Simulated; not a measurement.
The same ligand exchange along the group B, Al, Ga, In.

Calculated with an electronic-structure code (gas phase, PBE0-D4/def2-TZVP geometries, no zero-point term in ΔE). CCSD(T)/CBS is the MP2 limit (def2-TZVPP, def2-QZVPP) plus CCSD(T) − MP2 in def2-TZVPP, frozen cores. This one scheme is used for every species. Functionals use def2-TZVPP. def2 core potentials past Kr. For Ga, In outer-core shells are correlated without core-valence functions, which leaves a few kJ/mol of doubt a bond. Scalar relativity is left out up to krypton. Each species was taken in one conformer, which may not be the lowest.

```tsv
reaction	ωB97M-V (eV)
`FB(F)[SiH3]` + CH₃SH → `CSB(F)F` + SiH₄	-0.94
`[F][Al]([F])[SiH3]` + CH₃SH → `C[S][Al]([F])[F]` + SiH₄	-0.98
`[F][Ga]([F])[SiH3]` + CH₃SH → `C[S][Ga]([F])[F]` + SiH₄	-0.49
`[F][In]([F])[SiH3]` + CH₃SH → `C[S][In]([F])[F]` + SiH₄	-0.25
```

Q: Give the CCSD(T)/CBS values in the same order. (Best estimate.)

A: the program gave: -0.91, -0.96, -0.51, -0.29 eV.

Largest T1 diagnostic: 0.016, for `[F][In]([F])[SiH3]`.

Wall-clock times of runs on species here: PBE0-D4/def2-TZVP vibrational analysis (10 runs), 7.5 s to 4.4 min each. They ran on 2 to 4 threads of various AMD EPYC, Arm Neoverse and Intel Xeon processors (where recorded), plus one NVIDIA H100 GPU for one of the runs. Some shared hosts and GPUs; development build.
